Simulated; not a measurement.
All-electron atom: Zr3+ in [Kr] 4d1. All-electron calculation, scalar-relativistic Kohn-Sham, PBE, spin-polarised, spherical densities, finite nucleus; open shells are filled with parallel spins first (spin-orbit coupling, left out, can overturn this in heavy ions); Fermi nuclear charge, rms radius 4.2694 fm. Program: a radial shooting solver on a logarithmic mesh with Libxc functionals.

Normalised radial functions P(r) = r R(r), r in bohr:

r,3d up,3d down,4p down
0.00282,0.0000,0.0000,0.0026
0.00323,0.0001,0.0001,0.0033
0.003701,0.0001,0.0001,0.0042
0.00424,0.0001,0.0001,0.0054
0.004858,0.0002,0.0002,0.0069
0.005566,0.0002,0.0002,0.0088
0.006377,0.0004,0.0004,0.0112
0.007306,0.0005,0.0005,0.0142
0.008303,0.0008,0.0008,0.0178
0.009513,0.0011,0.0011,0.0226
0.0109,0.0016,0.0016,0.0286
0.01249,0.0024,0.0024,0.0360
0.01431,0.0035,0.0035,0.0452
0.01639,0.0051,0.0050,0.0564
0.01878,0.0073,0.0073,0.0700
0.02151,0.0106,0.0106,0.0863
0.02465,0.0152,0.0152,0.1055
0.02801,0.0213,0.0213,0.1265
0.03209,0.0303,0.0303,0.1517
0.03677,0.0428,0.0428,0.1797
0.04212,0.0601,0.0601,0.2098
0.04826,0.0836,0.0836,0.2406
0.05529,0.1151,0.1151,0.2702
0.06335,0.1568,0.1568,0.2960
0.07258,0.2111,0.2111,0.3142
0.08315,0.2804,0.2804,0.3205
0.0945,0.3611,0.3611,0.3113
0.1083,0.4647,0.4647,0.2811
0.124,0.5870,0.5870,0.2261
0.1421,0.7262,0.7262,0.1444
0.1628,0.8782,0.8781,0.0377
0.1865,1.0356,1.0355,-0.0881
0.2137,1.1884,1.1883,-0.2220
0.2448,1.3238,1.3237,-0.3484
0.2805,1.4280,1.4279,-0.4481
0.3188,1.4853,1.4852,-0.4994
0.3653,1.4928,1.4928,-0.4927
0.4185,1.4406,1.4407,-0.4129
0.4794,1.3310,1.3311,-0.2601
0.5493,1.1734,1.1736,-0.0460
0.6293,0.9832,0.9834,0.2061
0.721,0.7796,0.7797,0.4651
0.826,0.5822,0.5821,0.6973
0.9464,0.4073,0.4070,0.8722
1.076,0.2723,0.2719,0.9642
1.232,0.1639,0.1634,0.9755
1.412,0.0899,0.0895,0.9039
1.617,0.0444,0.0441,0.7702
1.853,0.0195,0.0193,0.6036
2.123,0.0075,0.0074,0.4342
2.432,0.0025,0.0024,0.2854
2.787,0.0007,0.0007,0.1697
3.193,0.0002,0.0002,0.0900
3.629,0.0000,0.0000,0.0440
4.157,0.0000,0.0000,0.0178
4.763,0.0000,0.0000,0.0061
5.457,0.0000,0.0000,0.0018
6.252,0.0000,0.0000,0.0004

3d up: eigenvalue -202.50 eV, 0 radial nodes, <r> = 0.452 bohr, 90 % of the charge inside 0.727 bohr. 3d down: eigenvalue -202.41 eV, 0 radial nodes, <r> = 0.452 bohr, 90 % of the charge inside 0.727 bohr. 4p down: eigenvalue -58.752 eV, 2 radial nodes at r = 0.170, 0.564 bohr, <r> = 1.34 bohr, 90 % of the charge inside 1.98 bohr.

Timing: the run behind this needed 0.17 s of wall time on one thread (processor not recorded).
